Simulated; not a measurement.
Reactions of CH6F2N2Si, SMILES `NC(F)(F)N[SiH3]`.

Computed with an electronic-structure code on PBE0-D4/def2-TZVP structures; ΔE is electronic, products minus reactants. CCSD(T)/CBS is the MP2 limit (def2-TZVPP, def2-QZVPP) plus CCSD(T) − MP2 in def2-TZVPP, frozen cores. This one scheme is used for every species. DFT in def2-TZVPP. B3LYP here is the variant with VWN-RPA as its local correlation; programs differ in this. One conformer a species, not always the lowest.

| reaction | B2PLYP (kJ/mol) | PBE-D4 (kJ/mol) | B3LYP-D4 (kJ/mol) | CCSD(T)/CBS(def2) (kJ/mol) |
| --- | --- | --- | --- | --- |
| `NC(F)(F)N[SiH3]` + `C[O][AlH][SH]` → `C[O][AlH][S][SiH3]` + `NC(N)(F)F` | -13 | -22 | -15 | -16 |
| `NC(F)(F)N[SiH3]` → `CN[Si](N)(F)F` | -486 | -447 | -477 | -495 |
| `NC(F)(F)N[SiH3]` → `NC(N)(F)F` + `[SiH2]` | 275 | 277 | 277 | 281 |
| `NC(F)(F)N[SiH3]` + `CO[Si](O)(O)O` → `CO[Si](O)(O)O[SiH3]` + `NC(N)(F)F` | -70 | -59 | -69 | -67 |
| `NC(F)(F)N[SiH3]` → `F[C]F` + `NN[SiH3]` | 416 | 421 | 416 | 425 |

Largest T1 diagnostic: 0.017, for `F[C]F`.

Wall times of runs on species here: CCSD(T)/def2-TZVPP single point (10 runs), 0.35 s to 7.5 min each. They ran on 2 to 4 threads of various AMD EPYC, Arm Neoverse and Intel Xeon processors (where recorded), plus one NVIDIA H100 GPU for one of the runs. Some shared hosts and GPUs; development build.
